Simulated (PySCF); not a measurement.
Heteronuclear NMR

Cartesian coordinates in Å; atom numbers follow the order of the lines, from 1:
```xyz
18

C    -0.3757   -1.3138    1.6572
Si   -0.1300   -0.1756    0.1270
Si    0.1578   -1.5925   -1.7212
Si   -2.0791    1.1150   -0.0644
Si    1.7562    1.1115    0.5477
O     1.7459    1.9335   -0.8655
H    -1.2813   -1.9049    1.5580
H    -0.4607   -0.7406    2.5765
H     0.4518   -2.0068    1.7829
H    -0.9384   -2.5554   -1.8882
H     1.3800   -2.4057   -1.6593
H     0.2325   -0.8425   -2.9779
H    -2.3230    2.0102    1.0739
H    -2.0532    1.9732   -1.2522
H    -3.2928    0.2969   -0.1814
H     3.0587    0.4398    0.6907
H     1.7326    2.0793    1.6569
H     2.4101    2.5848   -1.0723
```

Computed data (PySCF 2.14.0 with density-fitted response routines): GFN2-xTB geometry, shielding tensors at PBE0/pcSseg-1 (GIAO). One computed conformer, gas phase, relativity neglected, averaged over atoms made equivalent by symmetry, fast rotation or ring inversion.

(1) What are the ²⁹Si shifts?

(2) Where does ¹⁷O resonate?

Answers

(1) 
```json
{"atoms": "Si5", "environment": "silicon bonded to O, Si, 2 H", "σ (ppm)": "363.4", "δ (ppm)": "-18.7"}
{"atoms": "Si2", "environment": "silicon bonded to C, 3 Si", "σ (ppm)": "442.7", "δ (ppm)": "-83.9"}
{"atoms": "Si3/Si4", "environment": "silicon bonded to Si, 3 H", "σ (ppm)": "457.0", "δ (ppm)": "-95.7"}
```

Shieldings were converted by a linear fit to measured shifts: ²⁹Si: δ = 279.94 − 0.822σ (rms 8.9 ppm, 72 shifts, 25.8 ppm with the 6 outliers that the fit left out vs TMS, solution or neat liquid). Occasional misses reach two or three times the rms, and more in compound classes unlike the fitted ones.

On a 400 MHz spectrometer ²⁹Si resonates near 79.5 MHz, so 1 ppm is 79.5 Hz.

(2) 
```tsv
atoms	environment	σ (ppm)	δ (ppm)
O6	oxygen bonded to Si, H	334.8	-38.3
```

Shieldings were converted by a linear fit to measured shifts: ¹⁷O: δ = 266.70 − 0.911σ (rms 10.7 ppm, 155 shifts, 12.2 ppm with the 3 outliers that the fit left out vs liquid water, solution or neat liquid). Occasional misses reach two or three times the rms, and more in compound classes unlike the fitted ones.

On a 500 MHz spectrometer ¹⁷O resonates near 67.8 MHz, so 1 ppm is 67.8 Hz.

The PBE0/pcSseg-1 NMR shielding run behind this (18 atoms in its input) took 32 s on one thread of Arm Neoverse V1, with a peak memory of 0.88 GiB. The host was shared with other jobs, which can slow a run.
